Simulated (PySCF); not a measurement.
# How methods differ on the electron affinity of Po

Po- [Xe] 4f14 5d10 6s2 6p5 (2P) → Po [Xe] 4f14 5d10 6s2 6p4 (3P), as a difference of total energies. Computed with PySCF 2.14 in aug-cc-pwCVQZ-PP with ECP60MDF, with scalar relativity through the core potential. Correlated levels: valence: 5s2 5p6 5d10 frozen; valence and next inner shell: nothing frozen outside the core potential. The calculations carry no spin-orbit coupling.

```
                                method  electron affinity (eV)
                                   UHF                   0.914
                                   LDA                   2.221
                                   PBE                   1.959
                                  PBE0                   1.896
                                r2SCAN                   1.874
                         MP2 (valence)                   1.782
                     SCS-MP2 (valence)                   1.798
    MP2 (valence and next inner shell)                   1.897
SCS-MP2 (valence and next inner shell)                   1.869
```

Task: How much does correlation contribute at MP2 (valence and next inner shell)?

Result: 1.897 − (0.914) = 0.983 eV, measured against UHF.

Spin-orbit coupling is strong in these open shells (close to jj coupling). The scalar numbers leave it out and a first-order estimate fails, so it can dominate the gap to the real levels.

In the anion the highest occupied orbital energy is positive at LDA, PBE, r2SCAN, a self-interaction effect; the basis confines that electron, and the energy difference can still be sensible.
